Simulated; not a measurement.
Ideal-gas functions of H5OPSeSi (`OP[SiH2][SeH]`) at 400 K and 1 bar, from a frequency run at PBE0-D4/def2-TZVP.

Molar mass 159.06 g/mol, point group C1 (symmetry number 1), electronic degeneracy 1, moments of inertia 92.547, 458.636, 504.514 u Å². Harmonic wavenumbers (cm⁻¹, unscaled): 55, 110, 142, 198, 232, 376, 434, 480, 580, 676, 734, 792, 820, 908, 924, 1102, 2203, 2231, 2353, 2439, 3884.

Use S(trans) = R[1.5 ln M + 2.5 ln T − 1.1517]; rotational temperatures θ = 24.2544 K / I; S(rot) = R[ln(√π/σ · √(T³/θAθBθC)) + 1.5]; for each mode x = 1.438777 ν̃/T, S = R[x/(eˣ − 1) − ln(1 − e⁻ˣ)] and H = RT x/(eˣ − 1); 1 cm⁻¹ = 0.0119627 kJ/mol; R = 8.31446 J/(mol·K).

Problem. By hand: the entropy, in J/(mol·K).

Solution. Translation 178.2. Rotation: θ = 0.2621, 0.0529, 0.0481 K, giving 122.4. Vibration, mode by mode: 21.80, 16.08, 13.99, 11.31, 10.06, 6.41, 5.41, 4.74, 3.56, 2.71, 2.30, 1.95, 1.80, 1.40, 1.34, 0.80, 0.03, 0.02, 0.02, 0.01, 0.00, in all 105.7. Electronic 0.0. Sum 406.3 J/(mol·K).

Problem. By hand: H − E and G − E in kJ/mol, counted from the electronic energy.

Solution. Zero-point energy ½ × 21673 × 0.0119627 = 129.6; thermal vibration 21.6; translation, rotation and pV give 4 RT = 13.3. H − E = 164.5 kJ/mol, and G − E = 164.5 − 400 × 406.3/1000 = 2.0 kJ/mol.

Vibration gives 26 % of the entropy, 51.9 J/(mol·K) of it from the modes under 150 cm⁻¹: soft modes count most, and the harmonic formula is weakest for them. The sum counts one conformer and one mirror image; others add a mixing term.

Wall times of runs on this molecule (9 atoms): PBE0-D4/def2-TZVP relaxation, 1.7 min; PBE0-D4/def2-TZVP vibrational analysis, 2.2 min. They ran on 4 threads of Arm Neoverse V1. The hosts were shared with other jobs. The program was a development build.
